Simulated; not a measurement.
The numbers below are computed, except where a source is named.
Polarisability of the meitnerium ion Mt4+, [Rn] 5f14 6d5, at imaginary frequency. Code: a radial shooting solver on a logarithmic mesh with Libxc functionals. Model: scalar-relativistic Kohn-Sham, LDA (Slater exchange, Perdew-Wang correlation), spin-unpolarised, spherical densities, finite nucleus; Fermi nuclear charge, rms radius 6.02 fm (estimated from 0.836 A^(1/3) + 0.57 fm). Response by self-consistent Sternheimer equations with the Hartree and adiabatic LDA kernel, the relativistic mass of each level held fixed and spin-orbit coupling left out.

| w (hartree) | alpha1(iw) (bohr^3) |
|---|---|
| 0.00266 | 7.190 |
| 0.0143 | 7.188 |
| 0.0360 | 7.179 |
| 0.0697 | 7.148 |
| 0.118 | 7.073 |
| 0.186 | 6.911 |
| 0.280 | 6.606 |
| 0.413 | 6.094 |
| 0.605 | 5.342 |
| 0.892 | 4.370 |
| 1.35 | 3.262 |
| 2.12 | 2.149 |
| 3.59 | 1.192 |
| 6.94 | 0.5041 |
| 17.5 | 0.1210 |

Static values: alpha1 = 7.190 bohr^3 (1.065 angstrom^3; uncoupled 11.67). C6 = 48.59, triple-dipole C9 = 235.9 atomic units. One-pole (London) frequency 4 C6 / (3 alpha1^2) = 1.253 hartree, against 1.713 for minus the highest occupied eigenvalue.

The run behind this took 1 s of wall time on one thread (processor not recorded).
